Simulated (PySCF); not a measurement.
PySCF input for Si(H)(Cl)(OH)(OEt) (C2H7ClO2Si), SMILES CCO[SiH](O)Cl, PBE0/def2-TZVP. Geometry optimised at PBE0-D3(BJ)/def2-SVP. The values are those of a single conformer.

```python
import numpy as np
from pyscf import gto, scf, dft, lo
from pyscf.data import radii
from pyscf.prop.polarizability import rks as pol

mol = gto.M(
    atom='''
    Si    0.57675234   -0.70100965    0.45088294
    O     1.75338105   -1.47604407   -0.38754868
    Cl    1.19173655    1.18554164    1.05191862
    O    -0.72561890   -0.49815052   -0.53025134
    C    -1.84871704    0.33443509   -0.32973513
    C    -2.57157420    0.52810327   -1.64052886
    H     0.30855325   -1.50441123    1.65992611
    H     1.97368662   -1.12947730   -1.25787778
    H    -2.52273871   -0.12821681    0.41460567
    H    -1.52743612    1.30814135    0.08209852
    H    -3.46063830    1.16118869   -1.50117321
    H    -2.89359652   -0.44003499   -2.05165074
    H    -1.91223437    1.01106414   -2.37692246
    ''',
    basis='def2-TZVP',
    charge=0,
    spin=0,
    max_memory=1600,
    verbose=4,
)
mf = dft.RKS(mol, xc='pbe0').density_fit(auxbasis='def2-universal-jkfit')
mf.grids.level = 3
mf.conv_tol = 1e-10
mf.max_cycle = 100
mf.kernel()
mf.analyze()

# [left out here: the lines that compute and print the populations, bond orders and multipoles]
```

Output:

```
[...]
MO #209 energy= 5.20400976874452   occ= 0
MO #210 energy= 5.23672509596374   occ= 0
MO #211 energy= 5.37480006810091   occ= 0
MO #212 energy= 5.4101657759067    occ= 0
MO #213 energy= 5.42169976044548   occ= 0
MO #214 energy= 5.47183926625402   occ= 0
MO #215 energy= 5.78976399892395   occ= 0
MO #216 energy= 5.86580204406214   occ= 0
MO #217 energy= 6.03087886522769   occ= 0
MO #218 energy= 6.19128348544056   occ= 0
MO #219 energy= 6.27678439458366   occ= 0
MO #220 energy= 6.39032641158094   occ= 0
MO #221 energy= 6.50467113056815   occ= 0
MO #222 energy= 6.52331623606226   occ= 0
MO #223 energy= 6.56219505006106   occ= 0
MO #224 energy= 6.59721938817446   occ= 0
MO #225 energy= 6.63927694078344   occ= 0
MO #226 energy= 6.71718221219017   occ= 0
MO #227 energy= 6.83717984987917   occ= 0
MO #228 energy= 6.91982927568102   occ= 0
MO #229 energy= 7.02153453797349   occ= 0
MO #230 energy= 7.1379046409647    occ= 0
MO #231 energy= 7.21363845970442   occ= 0
MO #232 energy= 10.8008524564887   occ= 0
MO #233 energy= 10.812489148138    occ= 0
MO #234 energy= 10.9524585065473   occ= 0
MO #235 energy= 11.6431365049618   occ= 0
MO #236 energy= 22.3462867084035   occ= 0
MO #237 energy= 22.4960277683083   occ= 0
MO #238 energy= 24.9518207286242   occ= 0
MO #239 energy= 43.5545644877998   occ= 0
MO #240 energy= 43.996191697326    occ= 0
 ** Mulliken pop on meta-lowdin orthogonal AOs  **
 ** Mulliken pop  **
pop of  0 Si 1s           1.99999
pop of  0 Si 2s           1.99972
pop of  0 Si 3s           0.88135
pop of  0 Si 4s           0.00760
pop of  0 Si 5s           0.00038
pop of  0 Si 2px          1.99990
pop of  0 Si 2py          1.99989
pop of  0 Si 2pz          1.99990
pop of  0 Si 3px          0.49804
pop of  0 Si 3py          0.60170
pop of  0 Si 3pz          0.66020
pop of  0 Si 4px          0.01033
pop of  0 Si 4py          0.01559
pop of  0 Si 4pz          0.01239
pop of  0 Si 5px          0.00239
pop of  0 Si 5py          0.00095
pop of  0 Si 5pz          0.00146
pop of  0 Si 6px          0.00019
pop of  0 Si 6py          0.00005
pop of  0 Si 6pz          0.00011
pop of  0 Si 3dxy         0.01404
pop of  0 Si 3dyz         0.01659
pop of  0 Si 3dz^2        0.01524
pop of  0 Si 3dxz         0.01029
pop of  0 Si 3dx2-y2      0.01599
pop of  0 Si 4dxy         0.00324
pop of  0 Si 4dyz         0.00394
pop of  0 Si 4dz^2        0.00232
pop of  0 Si 4dxz         0.00289
pop of  0 Si 4dx2-y2      0.00365
pop of  0 Si 4f-3         0.00075
pop of  0 Si 4f-2         0.00128
pop of  0 Si 4f-1         0.00106
pop of  0 Si 4f+0         0.00026
pop of  0 Si 4f+1         0.00067
pop of  0 Si 4f+2         0.00167
pop of  0 Si 4f+3         0.00088
pop of  1 O 1s            1.99996
pop of  1 O 2s            1.63225
pop of  1 O 3s            0.00249
pop of  1 O 4s            0.00130
pop of  1 O 5s            0.00011
pop of  1 O 2px           1.76219
pop of  1 O 2py           1.80119
pop of  1 O 2pz           1.50879
pop of  1 O 3px           0.00416
pop of  1 O 3py           0.00406
pop of  1 O 3pz           0.00427
pop of  1 O 4px           0.00128
pop of  1 O 4py           0.00102
pop of  1 O 4pz           0.00082
pop of  1 O 3dxy          0.00352
pop of  1 O 3dyz          0.00340
pop of  1 O 3dz^2         0.00182
pop of  1 O 3dxz          0.00166
pop of  1 O 3dx2-y2       0.00275
pop of  1 O 4dxy          0.00047
pop of  1 O 4dyz          0.00030
pop of  1 O 4dz^2         0.00010
pop of  1 O 4dxz          0.00029
pop of  1 O 4dx2-y2       0.00036
pop of  1 O 4f-3          0.00009
pop of  1 O 4f-2          0.00024
pop of  1 O 4f-1          0.00022
pop of  1 O 4f+0          0.00027
pop of  1 O 4f+1          0.00028
pop of  1 O 4f+2          0.00013
pop of  1 O 4f+3          0.00005
pop of  2 Cl 1s           1.99999
pop of  2 Cl 2s           1.99975
pop of  2 Cl 3s           1.86413
pop of  2 Cl 4s           0.00173
pop of  2 Cl 5s           0.00019
pop of  2 Cl 2px          1.99994
pop of  2 Cl 2py          1.99992
pop of  2 Cl 2pz          1.99994
pop of  2 Cl 3px          1.89093
pop of  2 Cl 3py          1.64134
pop of  2 Cl 3pz          1.90184
pop of  2 Cl 4px          0.00084
pop of  2 Cl 4py          0.00202
pop of  2 Cl 4pz          0.00143
pop of  2 Cl 5px          0.00024
pop of  2 Cl 5py          0.00083
pop of  2 Cl 5pz          0.00025
pop of  2 Cl 6px          0.00007
pop of  2 Cl 6py          0.00018
pop of  2 Cl 6pz          0.00011
pop of  2 Cl 3dxy         0.00516
pop of  2 Cl 3dyz         0.00471
pop of  2 Cl 3dz^2        0.00282
pop of  2 Cl 3dxz         0.00099
pop of  2 Cl 3dx2-y2      0.00653
pop of  2 Cl 4dxy         0.00043
pop of  2 Cl 4dyz         0.00038
pop of  2 Cl 4dz^2        0.00029
pop of  2 Cl 4dxz         0.00010
pop of  2 Cl 4dx2-y2      0.00040
pop of  2 Cl 4f-3         0.00038
pop of  2 Cl 4f-2         0.00019
pop of  2 Cl 4f-1         0.00028
pop of  2 Cl 4f+0         0.00019
pop of  2 Cl 4f+1         0.00004
pop of  2 Cl 4f+2         0.00028
pop of  2 Cl 4f+3         0.00044
pop of  3 O 1s            1.99995
pop of  3 O 2s            1.61410
pop of  3 O 3s            0.00355
pop of  3 O 4s            0.00101
pop of  3 O 5s            0.00012
pop of  3 O 2px           1.48244
pop of  3 O 2py           1.71305
pop of  3 O 2pz           1.78282
pop of  3 O 3px           0.00360
pop of  3 O 3py           0.00508
pop of  3 O 3pz           0.00478
pop of  3 O 4px           0.00130
pop of  3 O 4py           0.00054
pop of  3 O 4pz           0.00130
pop of  3 O 3dxy          0.00175
pop of  3 O 3dyz          0.00179
pop of  3 O 3dz^2         0.00227
pop of  3 O 3dxz          0.00326
pop of  3 O 3dx2-y2       0.00092
pop of  3 O 4dxy          0.00018
pop of  3 O 4dyz          0.00022
pop of  3 O 4dz^2         0.00028
pop of  3 O 4dxz          0.00046
pop of  3 O 4dx2-y2       0.00017
pop of  3 O 4f-3          0.00029
pop of  3 O 4f-2          0.00016
pop of  3 O 4f-1          0.00003
pop of  3 O 4f+0          0.00008
pop of  3 O 4f+1          0.00019
pop of  3 O 4f+2          0.00020
pop of  3 O 4f+3          0.00026
pop of  4 C 1s            1.99991
pop of  4 C 2s            0.99068
pop of  4 C 3s            0.00298
pop of  4 C 4s            0.00082
pop of  4 C 5s            0.00008
pop of  4 C 2px           0.88586
pop of  4 C 2py           1.00628
pop of  4 C 2pz           1.06545
pop of  4 C 3px           0.00379
pop of  4 C 3py           0.00427
pop of  4 C 3pz           0.00329
pop of  4 C 4px           0.00063
pop of  4 C 4py           0.00055
pop of  4 C 4pz           0.00051
pop of  4 C 3dxy          0.00235
pop of  4 C 3dyz          0.00148
pop of  4 C 3dz^2         0.00108
pop of  4 C 3dxz          0.00250
pop of  4 C 3dx2-y2       0.00272
pop of  4 C 4dxy          0.00016
pop of  4 C 4dyz          0.00024
pop of  4 C 4dz^2         0.00018
pop of  4 C 4dxz          0.00026
pop of  4 C 4dx2-y2       0.00009
pop of  4 C 4f-3          0.00045
pop of  4 C 4f-2          0.00048
pop of  4 C 4f-1          0.00003
pop of  4 C 4f+0          0.00023
pop of  4 C 4f+1          0.00055
pop of  4 C 4f+2          0.00014
pop of  4 C 4f+3          0.00015
pop of  5 C 1s            1.99990
pop of  5 C 2s            1.03358
pop of  5 C 3s            0.00243
pop of  5 C 4s            0.00127
pop of  5 C 5s            0.00004
pop of  5 C 2px           1.10479
pop of  5 C 2py           1.13142
pop of  5 C 2pz           1.05207
pop of  5 C 3px           0.00297
pop of  5 C 3py           0.00241
pop of  5 C 3pz           0.00269
pop of  5 C 4px           0.00029
pop of  5 C 4py           0.00032
pop of  5 C 4pz           0.00031
pop of  5 C 3dxy          0.00127
pop of  5 C 3dyz          0.00070
pop of  5 C 3dz^2         0.00084
pop of  5 C 3dxz          0.00128
pop of  5 C 3dx2-y2       0.00060
pop of  5 C 4dxy          0.00022
pop of  5 C 4dyz          0.00023
pop of  5 C 4dz^2         0.00022
pop of  5 C 4dxz          0.00016
pop of  5 C 4dx2-y2       0.00011
pop of  5 C 4f-3          0.00048
pop of  5 C 4f-2          0.00055
pop of  5 C 4f-1          0.00004
pop of  5 C 4f+0          0.00018
pop of  5 C 4f+1          0.00068
pop of  5 C 4f+2          0.00015
pop of  5 C 4f+3          0.00015
pop of  6 H 1s            1.10663
pop of  6 H 2s            0.00503
pop of  6 H 3s            0.00147
pop of  6 H 2px           0.00047
pop of  6 H 2py           0.00179
pop of  6 H 2pz           0.00378
pop of  7 H 1s            0.62216
pop of  7 H 2s            0.00736
pop of  7 H 3s            0.00613
pop of  7 H 2px           0.00131
pop of  7 H 2py           0.00138
pop of  7 H 2pz           0.00090
pop of  8 H 1s            0.89109
pop of  8 H 2s            0.00454
pop of  8 H 3s            0.00249
pop of  8 H 2px           0.00044
pop of  8 H 2py           0.00033
pop of  8 H 2pz           0.00046
pop of  9 H 1s            0.88856
pop of  9 H 2s            0.00458
pop of  9 H 3s            0.00253
pop of  9 H 2px           0.00029
pop of  9 H 2py           0.00078
pop of  9 H 2pz           0.00021
pop of  10 H 1s           0.87376
pop of  10 H 2s           0.00393
pop of  10 H 3s           0.00212
pop of  10 H 2px          0.00054
pop of  10 H 2py          0.00027
pop of  10 H 2pz          0.00003
pop of  11 H 1s           0.87283
pop of  11 H 2s           0.00441
pop of  11 H 3s           0.00225
pop of  11 H 2px          0.00008
pop of  11 H 2py          0.00055
pop of  11 H 2pz          0.00015
pop of  12 H 1s           0.87425
pop of  12 H 2s           0.00441
pop of  12 H 3s           0.00224
pop of  12 H 2px          0.00026
pop of  12 H 2py          0.00014
pop of  12 H 2pz          0.00037
 [note: PySCF takes these on meta-Lowdin orbitals]
 ** Mulliken atomic charges  **
charge of    0Si =      1.21312
charge of    1O =     -0.73983
charge of    2Cl =     -0.32926
charge of    3O =     -0.62617
charge of    4C =      0.02180
charge of    5C =     -0.34234
charge of    6H =     -0.11916
charge of    7H =      0.36075
charge of    8H =      0.10066
charge of    9H =      0.10305
charge of   10H =      0.11935
charge of   11H =      0.11972
charge of   12H =      0.11832
Dipole moment(X, Y, Z, Debye): -1.36726,  0.38146, -1.09181
Mulliken charges [ 0.6092 -0.5142 -0.2611 -0.3181 -0.0552 -0.343  -0.0243  0.3319  0.1031
  0.1078  0.1184  0.1247  0.1207] spin [0. 0. 0. 0. 0. 0. 0. 0. 0. 0. 0. 0. 0.]
lowdin charges [-0.2804 -0.0985  0.2045  0.0949 -0.3696 -0.3194 -0.0361  0.1841  0.1233
  0.1203  0.1272  0.1253  0.1244] spin [0. 0. 0. 0. 0. 0. 0. 0. 0. 0. 0. 0. 0.]
meta_lowdin charges [ 1.2131 -0.7398 -0.3293 -0.6262  0.0218 -0.3423 -0.1192  0.3608  0.1007
  0.103   0.1194  0.1197  0.1183] spin [0. 0. 0. 0. 0. 0. 0. 0. 0. 0. 0. 0. 0.]
IAO charges [ 1.3422 -0.7915 -0.3526 -0.6595 -0.0362 -0.4287 -0.1577  0.379   0.1292
  0.1303  0.1477  0.1495  0.1481] spin [0. 0. 0. 0. 0. 0. 0. 0. 0. 0. 0. 0. 0.]
bond order Si1-O2: Mayer 1.262, Wiberg (Lowdin) 1.724
bond order Si1-Cl3: Mayer 1.112, Wiberg (Lowdin) 1.773
bond order Si1-O4: Mayer 1.215, Wiberg (Lowdin) 1.587
bond order Si1-C5: Mayer 0.050, Wiberg (Lowdin) 0.189
bond order O4-C5: Mayer 0.936, Wiberg (Lowdin) 1.454
bond order O4-C6: Mayer -0.017, Wiberg (Lowdin) 0.123
bond order C5-C6: Mayer 1.030, Wiberg (Lowdin) 1.340
bond order Si1-H7: Mayer 0.941, Wiberg (Lowdin) 0.917
bond order Si1-H8: Mayer 0.035, Wiberg (Lowdin) 0.112
bond order O2-H8: Mayer 0.867, Wiberg (Lowdin) 1.010
bond order C5-H9: Mayer 0.956, Wiberg (Lowdin) 0.876
bond order C5-H10: Mayer 0.953, Wiberg (Lowdin) 0.871
bond order C6-H11: Mayer 0.961, Wiberg (Lowdin) 0.899
bond order C6-H12: Mayer 0.967, Wiberg (Lowdin) 0.903
bond order C6-H13: Mayer 0.968, Wiberg (Lowdin) 0.903
dipole / D [-1.3673  0.3815 -1.0918] traceless quadrupole (Buckingham) / D A [[ 2.6612 -0.6122 -4.9071]
 [-0.6122 -4.7884 -1.5494]
 [-4.9071 -1.5494  2.1273]]
ESP charges [ 0.3569 -0.5467 -0.1641 -0.3136  0.3115 -0.43    0.0116  0.4251  0.0069
 -0.0051  0.1108  0.1166  0.1202]
Isotropic polarizability 66.3537226501
Polarizability anisotropy 6.77474392311
 [note: both in bohr^3. PySCF forms this anisotropy from the diagonal elements alone (xx 70.40, yy 66.08, zz 62.59), so it depends on the axes; the rotation-invariant anisotropy also takes in xy -1.37, xz 5.58 and yz 1.25 and is much larger]
```

The calculation finished and met its thresholds.

Cost: very roughly 2.9 core-minutes.
